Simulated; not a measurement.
A set of 12 reactions (silylene extrusion), with CCSD(T)/CBS values in kJ/mol:

```csv
reaction,ΔE
`C[SiH](O)O[SiH3]` → CH₃OH + `[SiH]O[SiH3]`,417.2
`C[SiH](O)Cl` → `CCl` + `O[SiH]`,372.9
`CO[SiH](C)S` → `CO[Si]C` + H₂S,256.6
`C[SiH](O)O[SiH3]` → `CO[SiH3]` + `O[SiH]`,424.2
`C[SiH](O)Cl` → CH₃OH + `[SiH]Cl`,409.4
`O[SiH]([SiH3])O[SiH3]` → `O[SiH]` + `[SiH3]O[SiH3]`,199.0
`C[BH][AlH][SiH2]C` → `C[BH][AlH2]` + `C[SiH]`,237.9
`C[Si](C)(O)[SiH3]` → `C[SiH3]` + `C[Si]O`,183.3
`O[SiH]([SiH3])O[SiH3]` → `O[SiH3]` + `[SiH]O[SiH3]`,209.6
`CO[SiH2][SnH3]` → `C[O][SnH3]` + `[SiH2]`,328.9
`C=N[SiH](F)F` → `F[Si]F` + `C=N`,198.3
`[NH2][GeH2][Si](N)(O)O` → `[NH2][GeH2][OH]` + `N[Si]O`,219.3
```

Isolated molecules relaxed with PBE0-D4/def2-TZVP; ΔE leaves out vibrations. CBS: MP2 limit from def2 TZ/QZ plus the TZ coupled-cluster correction, frozen cores. This one scheme is used for every species. DFT in def2-TZVPP. B3LYP here is the variant with VWN-RPA as its local correlation; programs differ in this. def2 core potentials past Kr. For Ge, Sn outer-core shells are correlated without core-valence functions, which leaves a few kJ/mol of doubt a bond. Scalar relativity is left out up to krypton. One conformer a species, not always the lowest.

**Question.** Give the mean, mean absolute and largest difference (level minus CCSD(T)/CBS, kJ/mol) for: B3LYP-D4, ωB97X-V, ωB97M-V, B2PLYP, PBE, r2SCAN, PBE0, B3LYP, HF/def2-TZVPP, SCS-MP2/def2-TZVPP, CCSD/def2-TZVPP, HF/def2-QZVPP, MP2/def2-QZVPP, CCSD/CBS(def2). (Estimate.)

**Answer.** The program gave:
| level | mean | mean absolute | largest |
| --- | --- | --- | --- |
| B3LYP-D4 | -8.3 | 8.3 | -15.1 |
| ωB97X-V | 6.1 | 6.2 | 9.9 |
| ωB97M-V | -8.6 | 8.6 | -12.5 |
| B2PLYP | -10.5 | 10.5 | -14.9 |
| PBE | -14.5 | 15.4 | -33.8 |
| r2SCAN | 15.1 | 15.1 | 20.4 |
| PBE0 | 1.3 | 6.7 | 12.0 |
| B3LYP | -24.0 | 24.0 | -30.2 |
| HF/def2-TZVPP | -14.3 | 16.2 | -26.1 |
| SCS-MP2/def2-TZVPP | -3.2 | 4.2 | -9.5 |
| CCSD/def2-TZVPP | -8.7 | 8.7 | -10.2 |
| HF/def2-QZVPP | -14.3 | 16.2 | -26.7 |
| MP2/def2-QZVPP | 14.1 | 14.1 | 24.0 |
| CCSD/CBS(def2) | -1.9 | 2.1 | -4.9 |

The largest T1 diagnostic in the set is 0.016, for `O[SiH]` (customary mark 0.02).

CCSD(T)/CBS is a level of theory with its own doubt, and the functionals carry their triple-zeta basis error, so these figures describe this set and don't rank the functionals.

Wall times of runs on species here (3 to 15 atoms): PBE0-D4/def2-TZVPP single point (29 runs), 0.25 to 10 s each on 2 to 4 threads, plus one NVIDIA H100 GPU for 4 of the runs; wB97X-V/def2-TZVPP single point (29 runs), 0.45 to 17 s each on 2 to 4 threads, plus one NVIDIA H100 GPU for 4 of the runs; CCSD(T)/def2-TZVPP single point (29 runs), 0.3 s to 22 min each on 2 to 4 threads, plus one NVIDIA H100 GPU for 5 of the runs; PBE0-D4/def2-TZVP vibrational analysis (23 runs), 0.9 s to 2.7 min each on 2 to 4 threads, plus one NVIDIA H100 GPU for one of the runs. They ran on various AMD EPYC and Arm Neoverse processors (where recorded). Some hosts and some GPUs were shared, and the program was a development build.
